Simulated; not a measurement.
All-electron atom: O4+ in 1s1.5 2s2 3d0.5 (fractional occupations, a model configuration). Method: non-relativistic Kohn-Sham, BLYP, spin-unpolarised, spherical densities, point nucleus; computed with a radial shooting solver on a logarithmic mesh with Libxc functionals.

Normalised radial functions P(r) = r R(r), r in bohr:

```
   r/bohr * 1s, o 2s, + 3d (the largest magnitude, 2.03, reaches the edge; | marks zero, & curves that meet)
  0.01908                             +  o      *
   0.0267                             +   o        *
  0.03706                             +    o          *
  0.05186                             +     o             *
  0.07258                             +      o                *
   0.1007                             +      o                  *
    0.141                             +     o                    *
   0.1973                             +   o                   *
   0.2739                            o|+                 *
   0.3832                      o      |+         *
   0.5363                 o           |  + *
   0.7444              o              |*   +
    1.042                 o           *      +
    1.458                      o      *        +
    2.024                           o *        +
    2.832                             &     +
    3.963                             &  +
    5.501                             &+
```

1s: eigenvalue -666.61 eV, 0 radial nodes, <r> = 0.195 bohr, 90 % of the charge inside 0.348 bohr. 2s: eigenvalue -112.66 eV, 1 radial node at r = 0.265 bohr, <r> = 0.888 bohr, 90 % of the charge inside 1.37 bohr. 3d: eigenvalue -32.630 eV, 0 radial nodes, <r> = 2.04 bohr, 90 % of the charge inside 3.12 bohr.

The run behind this took 0.03 s of wall time on one thread (processor not recorded).
